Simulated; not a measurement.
Two members of one family (Series TiX3), computed with an electronic-structure code in the gas phase. The two geometries come from different levels. HOMO and LUMO are taken over both spins. Binding counts from free atoms in the multiplicity of their measured ground term, without zero-point energy. A dash marks a value that wasn't run or was left out as unsound. The structures are stationary points that may keep the symmetry of their start.

First: TiF3 (doublet, charge 0, PBE-D4/def2-TZVP geometry).

```xyz
4

Ti   -0.001    0.001    0.000
F     0.044    0.547    1.691
F     0.764    0.980   -1.272
F    -0.808   -1.527   -0.419
```

| level | HOMO (eV) | LUMO (eV) | gap (eV) | binding per atom (eV) |
| --- | --- | --- | --- | --- |
| PBE-D4/def2-TZVPD | -5.36 | -4.03 | 1.32 | – |
| r2SCAN-D4/def2-TZVP | -5.89 | -3.82 | 2.07 | – |
| PBE0-D4/def2-SVP | -7.18 | -2.49 | 4.69 | 4.66 |
| PBE0-D4/def2-TZVPD | -7.34 | -2.63 | 4.71 | 4.66 |
| r2SCAN0-D4/def2-TZVP | -7.79 | -2.50 | 5.29 | 4.53 |

Metal–donor distances: 3 × F 1.78 Å.

Second: TiMe3 (doublet, charge 0, PBE-D4/def2-SVP geometry).

```xyz
13

Ti    0.1768   -0.0312    0.4083
C     1.5355    1.1864   -0.5796
H     1.0841    2.1493   -0.9006
H     1.9949    0.6842   -1.4572
H     2.3426    1.4063    0.1622
C     0.1372   -2.0092   -0.2142
H    -0.8941   -2.3677   -0.4236
H     0.5499   -2.6047    0.6367
H     0.7758   -2.1834   -1.1060
C    -1.6741    0.8233    0.7890
H    -2.5141    0.1520    0.5084
H    -1.8020    1.8038    0.2829
H    -1.7125    0.9911    1.8936
```

Problem. Estimate the same table for the second.

Solution. 
```tsv
level	HOMO (eV)	LUMO (eV)	gap (eV)	binding per atom (eV)
PBE-D4/def2-TZVPD	-3.95	-2.73	1.22	–
r2SCAN-D4/def2-TZVP	-4.31	-2.33	1.98	–
PBE0-D4/def2-SVP	-5.54	-1.06	4.49	3.72
PBE0-D4/def2-TZVPD	-5.57	-1.20	4.37	3.70
r2SCAN0-D4/def2-TZVP	-5.89	-0.95	4.93	3.66
```

Metal–donor distances: 3 × C 2.07 Å.

Run times: 17 timed runs behind this (inputs of 4 to 13 atoms) took 1.6 to 27 s of wall time each (median 7.5 s), on 4 threads of Arm Neoverse V1. For example: PBE0-D4/def2-SVP single point (2 runs, 4 to 13 atoms), 1.6 to 3.1 s each; r2SCAN-D4/def2-TZVP single point (3 runs, 4 to 13 atoms), 1.9 to 9 s each; PBE0-D4/def2-TZVPD single point (3 runs, 4 to 13 atoms), 7.5 to 27 s each; PBE-D4/def2-SVP relaxation (13 atoms), 27 s. The times give a sense of scale, and aren't a controlled comparison. The hosts were shared, so the times are rough. The program was a development build.
